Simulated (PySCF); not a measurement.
Cartesian coordinates (Å):
```xyz
19

Zn     0.2505     0.1995    -0.0598
N      0.7574    -1.0537    -1.2705
C      0.8559    -2.4622    -0.9411
C      1.3797    -0.7177    -2.5357
H      0.3755    -3.0987    -1.7198
H      1.9108    -2.8163    -0.8497
H      0.3508    -2.6807     0.0169
H      2.4729    -0.9433    -2.5584
H      0.9229    -1.2848    -3.3794
H      1.2603     0.3572    -2.7616
N     -0.3574     1.3826     1.1747
C     -1.7014     1.9250     1.1423
C      0.5214     2.0861     2.0878
H     -2.1809     1.8900     2.1479
H     -1.7336     2.9915     0.8136
H     -2.3443     1.3484     0.4533
H      0.6524     3.1633     1.8249
H      0.1314     2.0612     3.1316
H      1.5258     1.6261     2.1030
```
Charge 0, multiplicity 1.

**Question.** Estimate the HOMO–LUMO gap, LUMO and dipole moment that TPSSh-D3(BJ)/def2-TZVP // TPSS-D3(BJ)/def2-SVP in PySCF returns for this input.

**Answer.** 
```yaml
HOMO–LUMO gap: 4.47 eV
LUMO: -0.56 eV
dipole_moment: 0.23 D
```
